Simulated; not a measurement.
All-electron atom: Pu91+ in [He] 2s1. Method: Dirac Kohn-Sham, LB94 model potential, spin-unpolarised, spherical densities, finite nucleus; Fermi nuclear charge, rms radius 5.8948 fm; computed with a radial shooting solver on a logarithmic mesh with Libxc functionals.

Unscreened Slater integrals over Kohn-Sham orbitals (eV). Large and small components are both included.

\begin{tabular}{lr}
integral & value \\ \hline
F0(2s1/2,2s1/2) & 472.04 \\
F0(2s1/2,1s1/2) & 696.49 \\
G0(2s1/2,1s1/2) & 96.302 \\
F0(1s1/2,1s1/2) & 1988.9 \\
\end{tabular}

The run behind this took 0.02 s of wall time on one thread (processor not recorded).
